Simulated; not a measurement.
Reactions of C₂H₈AlClSi (`[AlH2][CH2][SiH2]CCl`).

Gas-phase electronic energies from the program, PBE0-D4/def2-TZVP geometries. CBS: MP2 limit from def2 TZ/QZ plus the TZ coupled-cluster correction, frozen cores. This one scheme is used for every species. DFT in def2-TZVPP. def2 core potentials past Kr. For Br, Se, Te outer-core shells are correlated without core-valence functions, which leaves a few kJ/mol of doubt a bond. Scalar relativity is left out up to krypton. Each species was taken in one conformer, which may not be the lowest.

```json
{"reaction": "`[AlH2][CH2][SiH2]CCl` + HBr → `ClC[SiH2]Br` + `[CH3][AlH2]`", "B2PLYP (eV)": "-0.83", "HF/CBS(def2) (eV)": "-0.93", "CCSD(T)/CBS(def2) (eV)": "-0.81"}
{"reaction": "`[AlH2][CH2][SiH2]CCl` + SiH₄ → `[AlH2][CH2][SiH2][SiH3]` + `CCl`", "B2PLYP (eV)": "-0.03", "HF/CBS(def2) (eV)": "0.13", "CCSD(T)/CBS(def2) (eV)": "-0.08"}
{"reaction": "`[AlH2][CH2][SiH2]CCl` + H₂Se → `ClC[SiH2][SeH]` + `[CH3][AlH2]`", "B2PLYP (eV)": "-0.54", "HF/CBS(def2) (eV)": "-0.55", "CCSD(T)/CBS(def2) (eV)": "-0.52"}
{"reaction": "`[AlH2][CH2][SiH2]CCl` + H₂ → `C[SiH2]CCl` + `[AlH3]`", "B2PLYP (eV)": "-0.11", "HF/CBS(def2) (eV)": "-0.34", "CCSD(T)/CBS(def2) (eV)": "-0.03"}
{"reaction": "`[AlH2][CH2][SiH2]CCl` + NH₃ → `N[SiH2]CCl` + `[CH3][AlH2]`", "B2PLYP (eV)": "-0.42", "HF/CBS(def2) (eV)": "-0.53", "CCSD(T)/CBS(def2) (eV)": "-0.34"}
{"reaction": "`[AlH2][CH2][SiH2]CCl` + `OC[SiH2][SiH3]` → `[AlH2][O]C[SiH2][SiH3]` + `C[SiH2]CCl`", "B2PLYP (eV)": "-1.41", "HF/CBS(def2) (eV)": "-1.48", "CCSD(T)/CBS(def2) (eV)": "-1.33"}
{"reaction": "`[AlH2][CH2][SiH2]CCl` + H₂Te → `ClC[SiH2][TeH]` + `[CH3][AlH2]`", "B2PLYP (eV)": "-0.51", "HF/CBS(def2) (eV)": "-0.50", "CCSD(T)/CBS(def2) (eV)": "-0.52"}
{"reaction": "`[AlH2][CH2][SiH2]CCl` + PH₃ → `P[SiH2]CCl` + `[CH3][AlH2]`", "B2PLYP (eV)": "-0.06", "HF/CBS(def2) (eV)": "-0.01", "CCSD(T)/CBS(def2) (eV)": "-0.05"}
{"reaction": "`[AlH2][CH2][SiH2]CCl` + `[CH3][Zn][NH2]` → `[CH3][Zn][NH][AlH2]` + `C[SiH2]CCl`", "B2PLYP (eV)": "-1.13", "HF/CBS(def2) (eV)": "-1.16", "CCSD(T)/CBS(def2) (eV)": "-1.07"}
{"reaction": "`[AlH2][CH2][SiH2]CCl` + NH₃ → `N[SiH2][CH2][AlH2]` + `CCl`", "B2PLYP (eV)": "-0.59", "HF/CBS(def2) (eV)": "-0.72", "CCSD(T)/CBS(def2) (eV)": "-0.53"}
```

Largest T1 diagnostic: 0.014, for `[CH3][Zn][NH][AlH2]`.

Wall times of runs on species here (2 to 14 atoms): PBE0-D4/def2-TZVPP single point (23 runs), 0.05 to 12 s each; PBE0-D4/def2-TZVP relaxation (23 runs), 0.15 s to 2.6 min each; PBE0-D4/def2-TZVP vibrational analysis (18 runs), 0.15 s to 8.9 min each; CCSD(T)/def2-TZVPP single point (21 runs), 0.1 s to 17 min each. They ran on 2 to 4 threads of various AMD EPYC, Arm Neoverse and Intel Xeon processors (where recorded). Some hosts were shared, and the program was a development build.
